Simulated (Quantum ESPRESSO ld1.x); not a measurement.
The numbers below are computed, except where a source is named.
At3+, configuration [Hg] 6p2. Code: ld1.x of Quantum ESPRESSO 7.5. Model: non-relativistic Kohn-Sham, PBE, spin-unpolarised, spherical densities, point nucleus; relativity is left out, which matters for an element this heavy.

Unscreened Slater integrals over Kohn-Sham orbitals (cm^-1).

| integral | value |
|---|---|
| F0(6p,6p) | 85077 |
| F2(6p,6p) | 47019 |
| F0(6p,6s) | 89966 |
| G1(6p,6s) | 61479 |
| F0(6p,5d) | 103930 |
| F2(6p,5d) | 33142 |
| G1(6p,5d) | 10084 |
| G3(6p,5d) | 9539.9 |
| F0(6p,5p) | 105980 |
| F2(6p,5p) | 28210 |
| G0(6p,5p) | 4889.7 |
| G2(6p,5p) | 6731.2 |
| F0(6p,5s) | 106640 |
| G1(6p,5s) | 6870.2 |
| F0(6s,6s) | 96187 |
| F0(6s,5d) | 115330 |
| G2(6s,5d) | 15301 |
| F0(6s,5p) | 118070 |
| G1(6s,5p) | 8362.8 |
| F0(6s,5s) | 118920 |
| G0(6s,5s) | 5659.2 |
| F0(5d,5d) | 179840 |
| F2(5d,5d) | 95252 |
| F4(5d,5d) | 64339 |
| F0(5d,5p) | 193490 |
| F2(5d,5p) | 101560 |
| G1(5d,5p) | 127830 |
| G3(5d,5p) | 80241 |
| F0(5d,5s) | 197870 |
| G2(5d,5s) | 96814 |
| F0(5p,5p) | 211310 |
| F2(5p,5p) | 114470 |
| F0(5p,5s) | 217280 |
| G1(5p,5s) | 151050 |
| F0(5s,5s) | 223910 |

Derived for the open shells (J is the average intra-shell exchange parameter used in DFT+U). 6p: J = F2/5 = 9404 cm^-1.

Cost: the run behind this took 0.64 s (wall time) on one thread (processor not recorded).
